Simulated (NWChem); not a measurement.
```tsv
	SMILES	formula	geometry optimised at
A	C=CO[SiH2]N	C2H7NOSi	PBE0/def2-SVP
B	FC1=C(F)C(F)(F)C(F)(F)C1(F)F	C5F8	PBE-D3(BJ)/def2-SVP
C	C=C(Cl)[SiH2]O	C2H5ClOSi	PBE-D3(BJ)/def2-SVP
D	F[Si]1(F)CCO1	C2H4F2OSi	PBE-D3(BJ)/def2-SVP
```

### Question
Rank by solvation free energy in water, lowest first, as NWChem gives it at B3LYP/def2-SVP with SMD on gas-phase geometries. Flexible species stand in one conformer each, which need not be the lowest.

### Answer
D (-3.3 kcal/mol), C (-1.9 kcal/mol), A (-0.8 kcal/mol), B (2.9 kcal/mol)
